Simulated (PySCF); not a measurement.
PySCF job for Ti(Cl)3(NH2) anion (Cl3H2NTi), SMILES [NH2][Ti]([Cl])([Cl])[Cl] (connectivity only; charge and spin as stated), charge -1, multiplicity 2, PBE/def2-SVPD. Coordinates come from a B3LYP-D3(BJ)/def2-SVPD optimisation. The multiplicity is an assumed one; no other spin state was optimised. The isomer is the one that the SMILES or the coordinates give; other isomers of the formula were not compared. The values are those of a single conformer.

```python
import numpy as np
from pyscf import gto, scf, dft, lo
from pyscf.data import radii
from pyscf.prop.polarizability import uks as pol

mol = gto.M(
    atom='''
    Ti   -0.00989869    0.21623985   -0.00000000
    Cl    1.14338139   -0.47402264   -1.91518158
    Cl    1.14338147   -0.47402263    1.91518154
    Cl   -2.23568228   -0.52642164    0.00000005
    N    -0.05637640    2.12743278   -0.00000001
    H    -0.12798196    2.70831568   -0.83215332
    H    -0.12798192    2.70831569    0.83215331
    ''',
    basis='def2-SVPD',
    charge=-1,
    spin=1,
    max_memory=1600,
    verbose=4,
)
mf = dft.UKS(mol, xc='pbe').density_fit(auxbasis='def2-universal-jkfit')
mf.grids.level = 3
mf.conv_tol = 1e-10
mf.max_cycle = 100
mf.kernel()
fine, coarse = mf.grids, dft.Grids(mol).set(level=1).build(with_non0tab=True)
for _ in range(3):  # follow internal instabilities
    mf.grids = coarse
    mo, _, stable, _ = mf.stability(return_status=True, nroots=4)
    mf.grids = fine
    if stable:
        break
    mf.kernel(mf.make_rdm1(mo, mf.mo_occ))
mf.analyze()

# [left out here: the lines that compute and print the populations, bond orders and multipoles]
```

Output:

```
PySCF version 2.14.0

[INPUT] verbose = 4
[INPUT] num. atoms = 7
[INPUT] num. electrons = 83
[INPUT] charge = -1
[INPUT] spin (= nelec alpha-beta = 2S) = 1
[INPUT] symmetry False subgroup None
[INPUT] Mole.unit = angstrom
[INPUT] Symbol           X                Y                Z      unit          X                Y                Z       unit  Magmom
[INPUT]  1 Ti    -0.009898690000   0.216239850000   0.000000000000 AA   -0.018705813092   0.408634093717   0.000000000000 Bohr   0.0
[INPUT]  2 Cl     1.143381390000  -0.474022640000  -1.915181580000 AA    2.160677683025  -0.895772966443  -3.619168665012 Bohr   0.0
[INPUT]  3 Cl     1.143381470000  -0.474022630000   1.915181540000 AA    2.160677834203  -0.895772947546   3.619168589423 Bohr   0.0
[INPUT]  4 Cl    -2.235682280000  -0.526421640000   0.000000050000 AA   -4.224827210743  -0.994792725644   0.000000094486 Bohr   0.0
[INPUT]  5 N     -0.056376400000   2.127432780000  -0.000000010000 AA   -0.106535955889   4.020265302622  -0.000000018897 Bohr   0.0
[INPUT]  6 H     -0.127981960000   2.708315680000  -0.832153320000 AA   -0.241850853285   5.117974894065  -1.572541868448 Bohr   0.0
[INPUT]  7 H     -0.127981920000   2.708315690000   0.832153310000 AA   -0.241850777696   5.117974912962   1.572541849550 Bohr   0.0

nuclear repulsion = 499.812468981781
number of shells = 61
number of NR pGTOs = 261
number of NR cGTOs = 151
basis = def2-SVPD
ecp = {}


[settings echo left out]
init E= -2284.7201090678
  alpha nocc = 42  HOMO = -0.188244596763535  LUMO = -0.179500625249243
  beta  nocc = 41  HOMO = -0.331434272191249  LUMO = -0.188244596763534

WARN: HOMO -0.188244596763535 >= LUMO -0.188244596763534

cycle= 1 E= -2284.82183444682  delta_E= -0.102  |g|= 0.472  |ddm|= 2.42
  alpha nocc = 42  HOMO = 0.0939219722831148  LUMO = 0.12047206287525
  beta  nocc = 41  HOMO = 0.048586141912792  LUMO = 0.117112701508324
  HOMO = 0.0939219722831  LUMO = 0.117112701508  gap/eV = 0.63105
cycle= 2 E= -2284.4537291408  delta_E= 0.368  |g|= 0.988  |ddm|= 1.62
  alpha nocc = 42  HOMO = 0.0778542433058216  LUMO = 0.10879768990866
  beta  nocc = 41  HOMO = -0.0761153907574421  LUMO = 0.0938354067374756
  HOMO = 0.0778542433058  LUMO = 0.0938354067375  gap/eV = 0.43487
cycle= 3 E= -2284.87506722494  delta_E= -0.421  |g|= 0.334  |ddm|= 1.24
  alpha nocc = 42  HOMO = 0.0117203798356513  LUMO = 0.056403787748887
  beta  nocc = 41  HOMO = -0.0875944736342706  LUMO = 0.0433473837488951
  HOMO = 0.0117203798357  LUMO = 0.0433473837489  gap/eV = 0.86061
cycle= 4 E= -2284.93708446267  delta_E= -0.062  |g|= 0.123  |ddm|= 0.423
  alpha nocc = 42  HOMO = 0.0303831613375016  LUMO = 0.074444673304459
  beta  nocc = 41  HOMO = -0.0753244034334526  LUMO = 0.0624044550512171
  HOMO = 0.0303831613375  LUMO = 0.0624044550512  gap/eV = 0.87134
cycle= 5 E= -2284.94468997382  delta_E= -0.00761  |g|= 0.0534  |ddm|= 0.174
  alpha nocc = 42  HOMO = 0.0259130649348478  LUMO = 0.0715548437808047
  beta  nocc = 41  HOMO = -0.0776736123201256  LUMO = 0.0592110587430792
  HOMO = 0.0259130649348  LUMO = 0.0592110587431  gap/eV = 0.90608
cycle= 6 E= -2284.94627024409  delta_E= -0.00158  |g|= 0.00979  |ddm|= 0.0574
  alpha nocc = 42  HOMO = 0.0261304035624139  LUMO = 0.0718918351612015
  beta  nocc = 41  HOMO = -0.0789332578762827  LUMO = 0.0595873405634859
  HOMO = 0.0261304035624  LUMO = 0.0595873405635  gap/eV = 0.91041
cycle= 7 E= -2284.94632439472  delta_E= -5.42e-05  |g|= 0.00295  |ddm|= 0.011
  alpha nocc = 42  HOMO = 0.0260699101758473  LUMO = 0.071902440719692
  beta  nocc = 41  HOMO = -0.0791423249337599  LUMO = 0.059599612773297
  HOMO = 0.0260699101758  LUMO = 0.0595996127733  gap/eV = 0.91239
cycle= 8 E= -2284.94632875426  delta_E= -4.36e-06  |g|= 0.00105  |ddm|= 0.00391
  alpha nocc = 42  HOMO = 0.0261152695036508  LUMO = 0.0719776463904327
  beta  nocc = 41  HOMO = -0.0791646575672238  LUMO = 0.0596865442827568
  HOMO = 0.0261152695037  LUMO = 0.0596865442828  gap/eV = 0.91352
cycle= 9 E= -2284.9463294699  delta_E= -7.16e-07  |g|= 0.000311  |ddm|= 0.00176
  alpha nocc = 42  HOMO = 0.0261357109021816  LUMO = 0.0720183294081673
  beta  nocc = 41  HOMO = -0.0791570589996993  LUMO = 0.0597280428745486
  HOMO = 0.0261357109022  LUMO = 0.0597280428745  gap/eV = 0.91409
cycle= 10 E= -2284.94632953711  delta_E= -6.72e-08  |g|= 9.52e-05  |ddm|= 0.000567
  alpha nocc = 42  HOMO = 0.0261270541681027  LUMO = 0.0720165917268107
  beta  nocc = 41  HOMO = -0.0791665035860625  LUMO = 0.0597279126429133
  HOMO = 0.0261270541681  LUMO = 0.0597279126429  gap/eV = 0.91433
cycle= 11 E= -2284.94632954461  delta_E= -7.5e-09  |g|= 3.93e-05  |ddm|= 0.000247
  alpha nocc = 42  HOMO = 0.0261219345309454  LUMO = 0.0720152813733326
  beta  nocc = 41  HOMO = -0.0791744751467034  LUMO = 0.0597269801450624
  HOMO = 0.0261219345309  LUMO = 0.0597269801451  gap/eV = 0.91444
cycle= 12 E= -2284.94632954601  delta_E= -1.39e-09  |g|= 1.91e-05  |ddm|= 0.000142
  alpha nocc = 42  HOMO = 0.0261197350987303  LUMO = 0.0720138187323731
[...]
pop of  0 Ti 3px       0.99993 | 0.99991
pop of  0 Ti 3py       0.99981 | 0.99977
pop of  0 Ti 3pz       0.99994 | 0.99989
pop of  0 Ti 4px       0.00635 | 0.00590
pop of  0 Ti 4py       0.00307 | 0.00267
pop of  0 Ti 4pz       0.00236 | 0.00189
pop of  0 Ti 5px       0.00223 | 0.00229
pop of  0 Ti 5py       0.00066 | 0.00061
pop of  0 Ti 5pz       0.00046 | 0.00038
pop of  0 Ti 3dxy      0.21926 | 0.18468
pop of  0 Ti 3dyz      0.80621 | 0.07662
pop of  0 Ti 3dz^2     0.17056 | 0.15571
pop of  0 Ti 3dxz      0.35484 | 0.14364
pop of  0 Ti 3dx2-y2    0.22315 | 0.20249
pop of  0 Ti 4dxy      0.00034 | 0.00041
pop of  0 Ti 4dyz      0.00037 | 0.00029
pop of  0 Ti 4dz^2     0.00070 | 0.00064
pop of  0 Ti 4dxz      0.00054 | 0.00048
pop of  0 Ti 4dx2-y2    0.00097 | 0.00091
pop of  0 Ti 4f-3      0.00024 | 0.00025
pop of  0 Ti 4f-2      0.00018 | 0.00021
pop of  0 Ti 4f-1      0.00021 | 0.00021
pop of  0 Ti 4f+0      0.00015 | 0.00014
pop of  0 Ti 4f+1      0.00026 | 0.00026
pop of  0 Ti 4f+2      0.00015 | 0.00015
pop of  0 Ti 4f+3      0.00029 | 0.00030
pop of  1 Cl 1s        1.00000 | 1.00000
pop of  1 Cl 2s        0.99988 | 0.99988
pop of  1 Cl 3s        0.96640 | 0.96649
pop of  1 Cl 4s        0.00065 | 0.00059
pop of  1 Cl 5s        0.00031 | 0.00029
pop of  1 Cl 2px       0.99995 | 0.99995
pop of  1 Cl 2py       0.99995 | 0.99995
pop of  1 Cl 2pz       0.99995 | 0.99995
pop of  1 Cl 3px       0.94130 | 0.94297
pop of  1 Cl 3py       0.96832 | 0.95809
pop of  1 Cl 3pz       0.90065 | 0.91047
pop of  1 Cl 4px       0.00171 | 0.00156
pop of  1 Cl 4py       0.00229 | 0.00209
pop of  1 Cl 4pz       0.00119 | 0.00117
pop of  1 Cl 5px       0.00017 | 0.00016
pop of  1 Cl 5py       0.00016 | 0.00015
pop of  1 Cl 5pz       0.00015 | 0.00013
pop of  1 Cl 3dxy      0.00057 | 0.00030
pop of  1 Cl 3dyz      0.00122 | 0.00066
pop of  1 Cl 3dz^2     0.00099 | 0.00096
pop of  1 Cl 3dxz      0.00130 | 0.00101
pop of  1 Cl 3dx2-y2    0.00100 | 0.00031
pop of  1 Cl 4dxy      0.00031 | 0.00020
pop of  1 Cl 4dyz      0.00053 | 0.00038
pop of  1 Cl 4dz^2     0.00048 | 0.00045
pop of  1 Cl 4dxz      0.00045 | 0.00035
pop of  1 Cl 4dx2-y2    0.00056 | 0.00035
pop of  2 Cl 1s        1.00000 | 1.00000
pop of  2 Cl 2s        0.99988 | 0.99988
pop of  2 Cl 3s        0.96640 | 0.96649
pop of  2 Cl 4s        0.00065 | 0.00059
pop of  2 Cl 5s        0.00031 | 0.00029
pop of  2 Cl 2px       0.99995 | 0.99995
pop of  2 Cl 2py       0.99995 | 0.99995
pop of  2 Cl 2pz       0.99995 | 0.99995
pop of  2 Cl 3px       0.94130 | 0.94297
pop of  2 Cl 3py       0.96832 | 0.95809
pop of  2 Cl 3pz       0.90065 | 0.91047
pop of  2 Cl 4px       0.00171 | 0.00156
pop of  2 Cl 4py       0.00229 | 0.00209
pop of  2 Cl 4pz       0.00119 | 0.00117
pop of  2 Cl 5px       0.00017 | 0.00016
pop of  2 Cl 5py       0.00016 | 0.00015
pop of  2 Cl 5pz       0.00015 | 0.00013
pop of  2 Cl 3dxy      0.00057 | 0.00030
pop of  2 Cl 3dyz      0.00122 | 0.00066
pop of  2 Cl 3dz^2     0.00099 | 0.00096
pop of  2 Cl 3dxz      0.00130 | 0.00101
pop of  2 Cl 3dx2-y2    0.00100 | 0.00031
pop of  2 Cl 4dxy      0.00031 | 0.00020
pop of  2 Cl 4dyz      0.00053 | 0.00038
pop of  2 Cl 4dz^2     0.00048 | 0.00045
pop of  2 Cl 4dxz      0.00045 | 0.00035
pop of  2 Cl 4dx2-y2    0.00056 | 0.00035
pop of  3 Cl 1s        1.00000 | 1.00000
pop of  3 Cl 2s        0.99988 | 0.99988
pop of  3 Cl 3s        0.96676 | 0.96683
pop of  3 Cl 4s        0.00087 | 0.00078
pop of  3 Cl 5s        0.00040 | 0.00039
pop of  3 Cl 2px       0.99994 | 0.99995
pop of  3 Cl 2py       0.99995 | 0.99995
pop of  3 Cl 2pz       0.99995 | 0.99995
pop of  3 Cl 3px       0.89069 | 0.90072
pop of  3 Cl 3py       0.94992 | 0.95518
pop of  3 Cl 3pz       0.97158 | 0.96129
pop of  3 Cl 4px       0.00101 | 0.00098
pop of  3 Cl 4py       0.00249 | 0.00251
pop of  3 Cl 4pz       0.00234 | 0.00204
pop of  3 Cl 5px       0.00025 | 0.00022
pop of  3 Cl 5py       0.00033 | 0.00033
pop of  3 Cl 5pz       0.00009 | 0.00007
pop of  3 Cl 3dxy      0.00105 | 0.00102
pop of  3 Cl 3dyz      0.00010 | 0.00010
pop of  3 Cl 3dz^2     0.00055 | 0.00052
pop of  3 Cl 3dxz      0.00174 | 0.00057
pop of  3 Cl 3dx2-y2    0.00128 | 0.00120
pop of  3 Cl 4dxy      0.00053 | 0.00050
pop of  3 Cl 4dyz      0.00010 | 0.00007
pop of  3 Cl 4dz^2     0.00028 | 0.00025
pop of  3 Cl 4dxz      0.00061 | 0.00035
pop of  3 Cl 4dx2-y2    0.00068 | 0.00061
pop of  4 N 1s        0.99995 | 0.99995
pop of  4 N 2s        0.69502 | 0.70025
pop of  4 N 3s        0.00206 | 0.00192
pop of  4 N 4s        0.00064 | 0.00065
pop of  4 N 2px       0.81514 | 0.84333
pop of  4 N 2py       0.68151 | 0.69147
pop of  4 N 2pz       0.59462 | 0.59851
pop of  4 N 3px       0.00597 | 0.00611
pop of  4 N 3py       0.00192 | 0.00173
pop of  4 N 3pz       0.00196 | 0.00182
pop of  4 N 3dxy      0.00030 | 0.00032
pop of  4 N 3dyz      0.00053 | 0.00027
pop of  4 N 3dz^2     0.00009 | 0.00010
pop of  4 N 3dxz      0.00007 | 0.00006
pop of  4 N 3dx2-y2    0.00057 | 0.00054
pop of  4 N 4dxy      0.00047 | 0.00045
pop of  4 N 4dyz      0.00174 | 0.00159
pop of  4 N 4dz^2     0.00042 | 0.00042
pop of  4 N 4dxz      0.00007 | 0.00006
pop of  4 N 4dx2-y2    0.00016 | 0.00013
pop of  5 H 1s        0.40234 | 0.38976
pop of  5 H 2s        0.00330 | 0.00323
pop of  5 H 2px       0.00508 | 0.00514
pop of  5 H 2py       0.00127 | 0.00106
pop of  5 H 2pz       0.00041 | 0.00043
pop of  5 H 3px       0.00327 | 0.00329
pop of  5 H 3py       0.00093 | 0.00070
pop of  5 H 3pz       0.00024 | 0.00018
pop of  6 H 1s        0.40234 | 0.38976
pop of  6 H 2s        0.00330 | 0.00323
pop of  6 H 2px       0.00508 | 0.00514
pop of  6 H 2py       0.00127 | 0.00106
pop of  6 H 2pz       0.00041 | 0.00043
pop of  6 H 3px       0.00327 | 0.00329
pop of  6 H 3py       0.00093 | 0.00070
pop of  6 H 3pz       0.00024 | 0.00018
In total            42.00000 | 41.00000
 [note: PySCF takes these on meta-Lowdin orbitals]
 ** Mulliken atomic charges   ( Nelec_alpha | Nelec_beta ) **
charge of  0Ti =      1.04239  (    10.98888      9.96873 )
charge of  1Cl =     -0.57932  (     8.79044      8.78888 )
charge of  2Cl =     -0.57932  (     8.79044      8.78888 )
charge of  3Cl =     -0.58962  (     8.79337      8.79625 )
charge of  4N =     -0.65286  (     3.80319      3.84967 )
charge of  5H =      0.17936  (     0.41684      0.40380 )
charge of  6H =      0.17936  (     0.41684      0.40380 )

WARN: System has nonzero charge -1; the dipole moment is origin-dependent.
Location of origin: [0. 0. 0.]

Dipole moment(X, Y, Z, Debye): -0.16289,  2.53322, -0.00000
Mulliken charges [ 1.168  -0.5907 -0.5907 -0.5904 -0.1439 -0.1261 -0.1261] spin [ 1.035  -0.0078 -0.0078 -0.0116 -0.0328  0.0125  0.0125]
lowdin charges [ 0.5649 -0.4017 -0.4017 -0.4163 -0.0181 -0.1636 -0.1636] spin [ 0.9547  0.0139  0.0139  0.0069 -0.0036  0.0071  0.0071]
meta_lowdin charges [ 1.0424 -0.5793 -0.5793 -0.5896 -0.6529  0.1794  0.1794] spin [ 1.0201  0.0016  0.0016 -0.0029 -0.0465  0.013   0.013 ]
bond order Ti1-Cl2: Mayer 0.715, Wiberg (Lowdin) 1.316
bond order Ti1-Cl3: Mayer 0.715, Wiberg (Lowdin) 1.316
bond order Cl2-Cl3: Mayer -0.006, Wiberg (Lowdin) 0.119
bond order Ti1-Cl4: Mayer 0.681, Wiberg (Lowdin) 1.293
bond order Cl2-Cl4: Mayer -0.006, Wiberg (Lowdin) 0.101
bond order Cl3-Cl4: Mayer -0.006, Wiberg (Lowdin) 0.101
bond order Ti1-N5: Mayer 1.062, Wiberg (Lowdin) 1.426
bond order Ti1-H6: Mayer 0.068, Wiberg (Lowdin) 0.151
bond order N5-H6: Mayer 1.185, Wiberg (Lowdin) 1.305
bond order Ti1-H7: Mayer 0.068, Wiberg (Lowdin) 0.151
bond order N5-H7: Mayer 1.185, Wiberg (Lowdin) 1.305
bond order H6-H7: Mayer -0.040, Wiberg (Lowdin) 0.213
dipole / D [-0.1629  2.5332 -0.    ] traceless quadrupole (Buckingham) / D A [[-10.0798  -1.5238   0.    ]
 [ -1.5238  14.8915   0.    ]
 [  0.       0.      -4.8117]]
ESP charges [ 0.8681 -0.5003 -0.5003 -0.5157 -0.9857  0.317   0.317 ]
Isotropic polarizability 109.383063371
Polarizability anisotropy 5.94812766731
 [note: PySCF takes this from the diagonal elements only; the tensor also has xy = 3.28 bohr^3 in this frame, so the full, rotation-invariant anisotropy is larger]
```

The run converged.

Cost: around 6 core-minutes (rough).
